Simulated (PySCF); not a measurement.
These 3 structures share the formula C10H11N. The calculation used PBE0-D3(BJ)/def2-SVP geometry optimisation, gas phase in PySCF. Energies are electronic, without zero-point or thermal terms, for one conformer each. No frequencies were run at this level. Point groups hold within 0.08 Å.

Problem. Order them by energy at this level, lowest first, and give relative energies in kcal/mol.
A. `[CH3:1]/[N:2]=[CH:3]/[C@:4]12[C@H:5]3[C@@H:6]4[C@@H:7]5[C@H:8]3[C@H:9]1[C@@H:10]5[C@H:11]24` with N2–C3–C4–C5 -1°
B. `C#Cc1ccc(N(C)C)cc1`
C. `[CH3:1][CH:2]([CH3:3])[c:4]1[cH:5][cH:6][c:7]([C:8]#[N:9])[cH:10][cH:11]1` with C1–C2–C4–C5 -63°

Solution. C (0.0), B (43.0), A (115.7).

As drawn, the lowest has an aromatic ring and a C≡N group, which the highest lacks; the highest has a four-membered ring, a C=N bond and a quaternary carbon, which the lowest lacks.

| SMILES | E (Eh) | E rel (kcal/mol) | dipole (D) | point group | A, B, C (MHz) |
| --- | --- | --- | --- | --- | --- |
| CC(C)c1ccc(C#N)cc1 | -441.60757 | 0.0 | 5.21 | Cs | 3292, 546.8, 521.8 |
| C#Cc1ccc(N(C)C)cc1 | -441.53912 | 43.0 | 3.62 | near C2v | 3486, 578.9, 499.6 |
| C/N=C/[C@]12[C@H]3[C@@H]4C5[C@H]3[C@H]1[C@@H]5[C@@H]42 | -441.42323 | 115.7 | 1.17 | Cs | 3159, 785.2, 775.6 |

Time and hardware: 3 timed runs behind this (PBE0-D3(BJ)/def2-SVP geometry optimisation; inputs of 22 atoms) took 1.7 to 3.5 min of wall time each, on one thread of Arm Neoverse V2 (where recorded). Some hosts were shared with other jobs, which can slow a run.
